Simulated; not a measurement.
At+, configuration [Hg] 6p4.

All-electron calculation, Dirac Kohn-Sham, PBE, spin-unpolarised, spherical densities, finite nucleus; open shells are shared between the two j in proportion to 2j + 1; Fermi nuclear charge, rms radius 5.5391 fm. Program: a radial shooting solver on a logarithmic mesh with Libxc functionals.

Energy parts (hartree):
part                       energy
total                 -22919.1382
kinetic                27020.2297
electron-nucleus      -58254.9132
Hartree                 8730.8467
exchange-correlation    -415.3014

Orbitals (lengths in bohr, moments of r in powers of bohr; <r^-3> diverges for s and p1/2):
orbital     occ.  eigenvalue (hartree)  <r^-3>       <r^4>   <1/r>      <r>  small-component weight
1s1/2          2             -3516.183       -   2.957e-07   107.1  0.01529                1.06e-01
2s1/2          2             -637.1626       -  0.00004170   26.67  0.06359                2.46e-02
2p1/2          2             -613.0802       -  0.00002434   26.64  0.05196                2.48e-02
2p3/2          4             -517.5431   26570  0.00004102   20.80  0.06126                2.15e-02
3s1/2          2             -155.6849       -    0.001496   9.767   0.1653                8.34e-03
3p1/2          2             -144.7002       -    0.001286   9.680   0.1559                8.30e-03
3p3/2          4             -123.1638    6370    0.001886   8.149   0.1728                7.36e-03
3d3/2          4             -105.1605    1123    0.001222   8.051   0.1498                7.25e-03
3d5/2          6             -100.6312   901.5    0.001368   7.719   0.1548                7.00e-03
4s1/2          2             -36.91125       -     0.03197   4.162   0.3632                2.92e-03
4p1/2          2             -32.07669       -     0.03331   4.054   0.3632                2.82e-03
4p3/2          4             -26.69867    1601     0.04774   3.526   0.3983                2.46e-03
4d3/2          4             -18.83315   258.9     0.05336   3.334   0.4000                2.26e-03
4d5/2          6             -17.83010   202.8     0.05924   3.218   0.4110                2.17e-03
4f5/2          6              -7.58164   46.53     0.07887   2.906   0.4149                1.81e-03
4f7/2          8              -7.34299   43.93     0.08331   2.861   0.4208                1.78e-03
5s1/2          2              -7.15021       -      0.6937   1.769   0.7896                8.35e-04
5p1/2          2              -5.42141       -      0.8971   1.651   0.8349                7.46e-04
5p3/2          4              -4.32633   322.4       1.331   1.458   0.9204                6.29e-04
5d3/2          4              -1.86311   38.06       3.113   1.198    1.101                4.42e-04
5d5/2          6              -1.71898   29.18       3.574   1.154    1.138                4.16e-04
6s1/2          2              -1.01802       -       25.80  0.6750    1.925                1.55e-04
6p1/2    1.33333              -0.62182       -       53.19  0.5659    2.270                1.09e-04
6p3/2    2.66667              -0.49843   34.84       87.27  0.4938    2.566                8.47e-05
7s1/2          0              -0.20034       -        1165  0.2498    5.023                2.42e-05

The highest occupied level is 6p3/2 at -13.563 eV. The density falls to 0.001 e/bohr^3 at r = 4.33 bohr. The electron density at the nucleus is 3.503e+06 e/bohr^3. For comparison, the ionisation energy in NIST's Atomic Spectra Database is 17.88 eV (semi-empirical). In exact Kohn-Sham theory the highest level is minus the ionisation energy, but local and semilocal functionals leave it too shallow, through self-interaction and a potential that decays too fast; potentials with the right tail come closer. Summed over all electrons, <r^2> = 63.99 bohr^2, which gives a Langevin (diamagnetic) susceptibility term of -50.7 x 10^-6 cm^3/mol.

Beside tabulated values, note that spin-unpolarised runs miss the spin-polarisation part of the exchange energy of open shells.

Timing: the run behind this took 0.17 s on one thread (processor not recorded).
